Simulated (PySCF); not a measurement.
W(CtBu)(NH2)3, C5H15N3W (singlet state).
Geometry (PBE0-D3(BJ)/def2-SVP, Å), atoms numbered from 1 in this order:
```
atom  x, y, z in Å
W1    -0.0080    0.0097   -1.9265
C2    -0.0143    0.0035   -0.1797
C3    -0.0080   -0.0043    1.3084
C4     0.9275    1.1027    1.8126
C5    -1.4335    0.2463    1.8195
C6     0.4882   -1.3702    1.8013
H7     1.9526    0.9473    1.4436
H8     0.9551    1.1142    2.9149
H9     0.5897    2.0898    1.4631
H10   -1.4551    0.2443    2.9221
H11   -2.1212   -0.5327    1.4578
H12   -1.8099    1.2188    1.4682
H13    1.5038   -1.5749    1.4305
H14   -0.1699   -2.1773    1.4462
H15    0.5088   -1.3998    2.9035
N16    1.9095   -0.1025   -2.3415
H17    2.6916   -0.1592   -1.6995
H18    2.2511   -0.1337   -3.3009
N19   -0.8666    1.7267   -2.3501
H20   -1.2282    2.4261   -1.7118
H21   -1.0097    2.0338   -3.3112
N22   -1.0592   -1.5935   -2.3604
H23   -1.5004   -2.2498   -1.7267
H24   -1.2516   -1.8658   -3.3233
```

Computed with PySCF 2.14.0, density-fitted response routines, TDDFT PBE0/def2-SVPD, vertical, gas phase, core orbitals frozen in the response, def2 core potentials past Kr. Spin–orbit coupling is left out.

Frontier orbitals with the atoms that hold most of them (Löwdin shares over 4%, at most four atoms; ? is withheld):

| orbital | ε (eV) | atoms |
| --- | --- | --- |
| HOMO-3 | -7.82 | N19 32%, N22 29%, W1 19% |
| HOMO-2 | -6.63 | N19 27%, N16 27%, N22 27% |
| HOMO-1 | -6.17 | W1 38%, C2 36%, C3 5%, N22 5% |
| HOMO | -6.17 | W1 38%, C2 36%, C3 5%, N19 4% |
| LUMO | -0.14 | ? |
| LUMO+1 | 0.29 | W1 34%, C2 7%, N16 5%, N22 5% |
| LUMO+2 | 0.30 | W1 45%, C2 14%, N16 11%, N19 7% |

Task: Give the leading atoms of the LUMO.

Result: W1 (bonded to C and 3 N) 56%; H24 (bonded to N) 6%; H18 (bonded to N) 6%; H21 (bonded to N) 6%. By element: tungsten 56%, hydrogen 18% or more.

Within 0.005 eV of a neighbour in this list lie HOMO-1/HOMO (point group found: C3); within a degenerate set the shares of single atoms can hang on how the components are chosen.

Task: The HOMO–LUMO gap is 6.03 eV. Where does the response calculation put the lowest singlet, and from which orbitals?

Result: S1 is at 4.50 eV (f = 0.0000), 1.53 eV below the gap, made of HOMO-1/HOMO→LUMO+2 (≥42%), HOMO-1/HOMO→LUMO+3 (≥34%). Its leading pair isn't HOMO and LUMO; the energies of that pair differ by 6.47 eV. Without the coupling terms of the response equations the lowest excitation would equal the gap.

For S1 the Löwdin share of tungsten is 38% in HOMO and 45% in LUMO+2.

Next come S2 at 4.74 eV (f 0.0018), HOMO-1/HOMO→LUMO (≥61%), HOMO-1/HOMO→LUMO+1 (≥10%); S3 at 4.75 eV (f 0.0023), HOMO-1/HOMO→LUMO (≥67%), HOMO-1/HOMO→LUMO+3 (≥10%); S4 at 4.80 eV (f 0.0038), HOMO-1/HOMO→LUMO+2 (≥41%), HOMO-1/HOMO→LUMO+3 (≥17%); S5 at 4.81 eV (f 0.0044), HOMO-1/HOMO→LUMO+3 (≥40%), HOMO-1/HOMO→LUMO+2 (≥20%).

Orbitals of the list HOMO-3 to LUMO+2 that lie within 0.01 eV of each other are written together with a slash and their weights summed (≥ marks a lower bound); for degenerate orbitals outside that list single weights are arbitrary.

Löwdin shares depend on the basis, the more so with diffuse functions.

Time: 6.2 min wall (with the writing of density and orbital grids); peak memory 1.5 GiB. Hardware: Intel Xeon at 2.50 GHz, one thread, no GPU, shared host with 64 logical CPUs at a one-minute load of 63.
